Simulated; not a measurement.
CH3AlNSi, SMILES `N#[C][Al-][SiH3]` (charge -1, multiplicity 3).

Cartesian coordinates (Å):
SMILES: N#[C][Al-][SiH3]
```xyz
7

N      3.4644     0.3322    -0.7728
C      2.4681    -0.1988    -0.4911
Al     0.8373    -1.1974     0.0017
Si    -1.2623     0.0516    -0.0037
H     -1.7130     0.6581    -1.3051
H     -1.3961     1.2052     0.9536
H     -2.3984    -0.8509     0.3752
```
Charge -1, spin multiplicity 3.

Question: Give the CASSCF energy and the corrected energy for frozen-core SC-NEVPT2@CASSCF(2e,2o)/aug-cc-pVTZ // B3LYP-D3(BJ)/def2-TZVPD run with an electronic-structure code.

Answer: 
| Item | Result |
|---|---|
| CASSCF energy | -624.9806 Ha |
| corrected energy | -625.5126 Ha |

A triplet in a (2e,2o) active space is a single configuration, so the natural occupations are 1.00, 1.00 by construction and the CASSCF energy equals the ROHF energy.
